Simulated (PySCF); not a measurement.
```xyz
22

Mg     0.0085    -0.0025    -1.2230
Zn     0.0089    -0.0006     1.2662
C      1.2152     0.0003    -3.2662
C      0.3777     1.1523    -3.2631
C     -0.9767     0.7118    -3.2604
C     -0.9764    -0.7125    -3.2618
C      0.3783    -1.1523    -3.2653
H      2.3046     0.0006    -3.2944
H      0.7140     2.1885    -3.2884
H     -1.8583     1.3519    -3.2832
H     -1.8576    -1.3531    -3.2860
H      0.7152    -2.1883    -3.2928
C      0.9744     0.7132     3.2725
C     -0.3805     1.1523     3.2646
C     -1.2168    -0.0005     3.2608
C     -0.3790    -1.1521     3.2664
C      0.9753    -0.7112     3.2737
H      1.8550     1.3539     3.2860
H     -0.7177     2.1879     3.2703
H     -2.3059    -0.0011     3.2626
H     -0.7149    -2.1881     3.2736
H      1.8568    -1.3508     3.2880
```

Charge 0, multiplicity 1.

**Question.** Give the Mulliken and meta-Löwdin atomic charges from ωB97X-D3(BJ)/def2-SVP // B3LYP-D3(BJ)/def2-SVP (PySCF 2.14.0).

**Answer.** 
| atom | Mulliken (e) | meta-Löwdin (e) |
|---|---|---|
| Mg1 | 0.21 | 0.94 |
| Zn2 | 0.42 | 0.68 |
| C3 | -0.08 | -0.27 |
| C4 | -0.08 | -0.27 |
| C5 | -0.08 | -0.27 |
| C6 | -0.08 | -0.27 |
| C7 | -0.08 | -0.27 |
| H8 | 0.03 | 0.11 |
| H9 | 0.03 | 0.11 |
| H10 | 0.03 | 0.11 |
| H11 | 0.03 | 0.11 |
| H12 | 0.03 | 0.11 |
| C13 | -0.09 | -0.26 |
| C14 | -0.09 | -0.26 |
| C15 | -0.09 | -0.26 |
| C16 | -0.09 | -0.26 |
| C17 | -0.09 | -0.26 |
| H18 | 0.01 | 0.10 |
| H19 | 0.01 | 0.10 |
| H20 | 0.01 | 0.10 |
| H21 | 0.01 | 0.10 |
| H22 | 0.01 | 0.10 |
